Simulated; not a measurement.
## Ligand exchange: BH(CH3)F + HOI → BH(CH3)I + HOF

Species: BH(CH3)F, singlet; HOI (hypoiodous acid) `OI`, singlet; BH(CH3)I, singlet; HOF (hypofluorous acid) `OF`, singlet. The partners trade F for I: B–F and O–I bonds give way to B–I and O–F.

Shapes, held fixed at every level: PBE0-D4/def2-TZVP. Programs: an electronic-structure code. The zero-point and thermal change to 298 K, harmonic and unscaled (PBE0-D4/def2-TZVP), is -1.4 kJ/mol.

```tsv
level	kind	ΔH(298 K) (kJ/mol)	less CCSD(T)/def2-TZVPP	core time (sum over the molecules)
HF/def2-TZVPP	Hartree–Fock	+365.7	+29.1	–
PBE-D4/def2-TZVPP	GGA	+321.2	-15.4	11 s
PBE0-D4/def2-TZVPP	global hybrid	+330.0	-6.6	9.1 s
wB97X-V/def2-TZVPP	range-separated hybrid	+337.6	+1.0	23 s
MP2/def2-SVP	perturbation theory	+335.7	-0.9	–
CCSD(T)/def2-SVP	coupled cluster or CI	+319.8	-16.8	8.4 s
CCSD(T)/def2-TZVPP	coupled cluster or CI	+336.6	0.0	94 s
```

The highest level, CCSD(T)/def2-TZVPP, gives ΔH(298 K) = +336.6 kJ/mol; the levels span +319.8 to +365.7. The column of differences is taken from that level and isn't an error. No measured value is set beside it here. For atoms past krypton def2 sets carry core potentials with scalar relativity. Outer-core shells of I are correlated, in sets that cover them unevenly. Core time is wall time times threads, on shared x86 and Arm servers, and rough.

Cost: 24 timed runs behind this (inputs of 3 to 7 atoms) took 0.25 to 51 s of wall time each (median 1.7 s), on 2 to 4 threads of AMD EPYC 7R13 or Arm Neoverse V1 (where recorded). For example: CCSD(T)/def2-SVP single point (4 runs), 0.25 to 1.9 s each; PBE0-D4/def2-TZVP vibrational analysis (4 runs), 3.3 to 51 s each. This isn't a like-for-like benchmark. Some hosts were shared with other jobs. The program was a development build.
